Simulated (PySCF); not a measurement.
These compounds are isomers of formula C$_{4}$H$_{6}$F$_{4}$Si.

A. `InChI=1S/C4H6F4Si/c1-2-4(3-5)9(6,7)8/h2H,3H2,1H3/b4-2+`
B. `InChI=1S/C4H6F4Si/c1-2-3(9-8)4(5,6)7/h2H,9H2,1H3/b3-2+`
C. SMILES FC[Si]1(C(F)(F)F)CC1

Spectrum 1. ¹H NMR (300 MHz, computed): δ 6.63 (m, 1H), 5.38 (m, 2H), 1.78 (d, 3H). ¹³C{¹H} NMR (computed): δ 153.4 (CH), 139.2 (C), 86.4 (CH2), 17.2 (CH3).

Spectrum 2. ¹H NMR (300 MHz, computed): δ 5.57 (m, 2H), 1.11 (m, 2H), 1.11 (m, 2H). ¹³C{¹H} NMR (computed): δ 139.3 (C), 71.3 (CH2), -0.9 (CH2).

Spectrum 3. ¹H NMR (300 MHz, computed): δ 6.97 (m, 1H), 5.38 (m, 2H), 2.30 (d, 3H). ¹³C{¹H} NMR (computed): δ 163.8 (CH), 134.1 (C), 133.2 (C), 21.8 (CH3).

PySCF 2.14 calculation with geometry: GFN2-xTB and σ from GIAO-PBE0/pcSseg-1; gas phase, equivalent nuclei averaged, a single conformation, no relativistic terms.

References, each an isolated molecule treated in the same way: ¹H and ¹³C vs TMS. Splittings of carbon signals by F and P are missing where no couplings were computed. Where no couplings were computed, multiplicities follow the n + 1 count of equivalent neighbours, and m marks all less simple cases (inequivalent or close neighbours, rings, F or P nearby). Shifts are as computed. Against solution values, carbons near 30 ppm lie about +3 ppm off and those near 130 ppm about +5 ppm. Of 1211 compounds with measured shifts, 218 miss one by over three times the rms of a fit or turn the order of signals round; such compounds aren't used in these exercises.

Which spectrum belongs to which compound?

Answers

1–A, 2–C, 3–B.

- Spectrum 1 (A): 4 ¹³C signals; δC 153.4 is an alkene CH; δC 139.2 is a fully substituted alkene carbon.
- Spectrum 2 (C): 3 ¹³C signals; δC 139.3 is a CF3 carbon; δC 71.3 is an sp3 CH2 bonded to F and Si.
- Spectrum 3 (B): 4 ¹³C signals; δC 163.8 is an alkene CH; δC 134.1 is a CF3 carbon.

Cost: 3 timed runs behind this (PBE0/pcSseg-1 NMR shielding; inputs of 15 atoms) took 50 to 63 s of wall time each, on one thread (processor not recorded).
